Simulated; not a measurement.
`C=N[SiH2]Br` and `B[SiH2]N=C` differ in one atom or group.

PBE0-D4/def2-TZVP geometries, multiplicity 1. Each molecule was computed in one conformer, which needn't be the lowest.

Scalar relativity is left out up to krypton.

```csv
property,`C=N[SiH2]Br`
HOMO energy (B3LYP/def2-TZVPP) / eV,-7.37
HOMO–LUMO gap (B3LYP/def2-TZVPP) / eV,5.69
HOMO energy (PBE0/def2-TZVPP) / eV,-7.58
LUMO energy (PBE0/def2-TZVPP) / eV,-1.44
LUMO energy (PBE/def2-TZVPP) / eV,-2.53
size of the dipole moment (ωB97M-V/def2-TZVPP) / D,2.51
```

(1) What does the change do to each property? (An estimate is asked.)

Answers

(1) The program gave:
| property | `B[SiH2]N=C` | shift |
| --- | --- | --- |
| HOMO energy (B3LYP/def2-TZVPP) / eV | -6.92 | 0.45 |
| HOMO–LUMO gap (B3LYP/def2-TZVPP) / eV | 4.28 | -1.41 |
| HOMO energy (PBE0/def2-TZVPP) / eV | -7.13 | 0.45 |
| LUMO energy (PBE0/def2-TZVPP) / eV | -2.43 | -0.99 |
| LUMO energy (PBE/def2-TZVPP) / eV | -3.47 | -0.94 |
| size of the dipole moment (ωB97M-V/def2-TZVPP) / D | 1.27 | -1.24 |

With PBE0 the HOMO rises by 0.45 eV and the LUMO falls by 0.99 eV, so the gap narrows by about 1.44 eV. PBE moves the HOMO by 0.42 eV and ωB97M-V by 0.45 eV. The zero-point energy changes by 47.2 kJ/mol with +6 modes. Dipoles are sizes alone; their direction can turn.

B3LYP here is the variant with VWN-RPA as its local correlation; programs differ in this.

Spin–orbit coupling is left out; it splits and shifts lone-pair levels of the heavy atoms by tenths of an eV.

Positive LUMOs are unbound, so they and the gaps depend on the basis.

Wall times of runs on species here (8 to 10 atoms): PBE0-D4/def2-TZVPP single point (2 runs), 1.9 to 2.7 s each; B97M-V/def2-TZVPP single point (2 runs), 7 to 8.5 s each; wB97M-V/def2-TZVPP single point (2 runs), 7.5 to 10 s each; PBE0-D4/def2-TZVP relaxation (2 runs), 18 to 25 s each; PBE0-D4/def2-TZVP vibrational analysis (2 runs), 72 s to 1.8 min each. They ran on 2 to 4 threads of AMD EPYC 7B13 or Arm Neoverse V2. The hosts were shared, so the times are rough. The program was a development build.
